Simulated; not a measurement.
Consider the redistribution: `[F][Zn][O][SiH3]` + `C[SiH2][Al]([F])[F]` → `[F][Al]([F])[Zn][O][SiH3]` + `C[SiH2]F`.

Program: an electronic-structure code. Geometries: PBE0-D4/def2-TZVP. ΔE: electronic, gas phase. CCSD(T)/CBS adds triple-zeta CCSD(T) − MP2 to the extrapolated MP2 energy (def2 sets, frozen cores). Functionals use def2-TZVPP. B3LYP here is the variant with VWN-RPA as its local correlation; programs differ in this. Scalar relativity is left out up to krypton. Each species was taken in one conformer, which may not be the lowest.

`[F][Zn][O][SiH3]`:

Cartesian coordinates in Å:
```
F -0.608 -2.687 2.514
Zn -0.076 -1.561 1.306
O 0.526 -0.468 0.084
Si 0.130 0.861 -0.769
H 1.258 1.202 -1.674
H -1.094 0.632 -1.589
H -0.135 2.021 0.128
```

`C[SiH2][Al]([F])[F]`:

Z-matrix (Å, degrees):
```
C
Si 1 1.877
H 1 1.092 2 110.9
H 1 1.092 2 110.9 3 119.9
H 1 1.092 2 110.4 3 -120.1
Al 2 2.436 1 112.5 3 -59.7
H 2 1.491 1 110.6 3 61.1
H 2 1.491 1 110.6 3 179.3
F 6 1.645 2 122.3 1 -178.1
F 6 1.647 2 121.3 1 2.0
```

`[F][Al]([F])[Zn][O][SiH3]`:

Cartesian coordinates in Å:
```
F 4.239 -1.069 -0.214
Al 3.244 0.214 0.041
F 3.946 1.694 0.176
Zn 0.846 -0.060 0.201
O -0.900 -0.292 0.369
Si -2.459 -0.154 -0.044
H -2.908 1.267 0.006
H -2.701 -0.656 -1.427
H -3.307 -0.943 0.892
```

`C[SiH2]F`:

Z-matrix (Å, degrees):
```
C
Si 1 1.853
H 1 1.094 2 110.1
H 1 1.092 2 111.0 3 -119.6
H 1 1.092 2 111.1 3 119.7
F 2 1.604 1 109.4 3 179.8
H 2 1.485 1 111.5 3 61.3
H 2 1.485 1 111.5 3 -61.7
```

Problem. Is it downhill or uphill in electronic energy at CCSD(T)/CBS, and by how much? (Estimate.)

Solution. The program gave: Downhill: ΔE = -124.7 kJ/mol.

Problem. What do these levels give: r2SCAN-D4, B3LYP-D4, ωB97M-V, PBE0, B3LYP, MP2/def2-QZVPP? (Best estimate.)

Solution. The program gave: r2SCAN-D4 -128.1, B3LYP-D4 -131.5, ωB97M-V -137.8, PBE0 -124.4, B3LYP -134.7, MP2/def2-QZVPP -127.8 kJ/mol.

Largest T1 diagnostic among the species: 0.017.

From PBE to PBE0 (25 % exact exchange), in def2-TZVPP and without D4, ΔE moves by −5.0 kJ/mol. The D4 term adds +3.1 kJ/mol with B3LYP and +1.8 kJ/mol with PBE0; it sums over pairs of atoms, weighted by their polarisabilities, and B3LYP, whose exchange is more repulsive, gets the larger term.

Wall times of runs on species here (7 to 10 atoms): PBE0-D4/def2-TZVPP single point (4 runs), 1.7 to 2.9 s each on 2 to 4 threads, plus one NVIDIA H100 GPU for one of the runs; B97M-V/def2-TZVPP single point (3 runs), 2.1 to 7 s each on 2 to 4 threads, plus one NVIDIA H100 GPU for one of the runs; MP2/def2-QZVPP single point (2 runs), 11 to 18 s each on 2 to 4 threads; CCSD(T)/def2-TZVPP single point (2 runs), 1.9 s to 2.2 min each on 2 to 4 threads, plus one NVIDIA H100 GPU for one of the runs. They ran on AMD EPYC 7R13 or Arm Neoverse V1 (where recorded). Some hosts and some GPUs were shared with other jobs. The program was a development build.
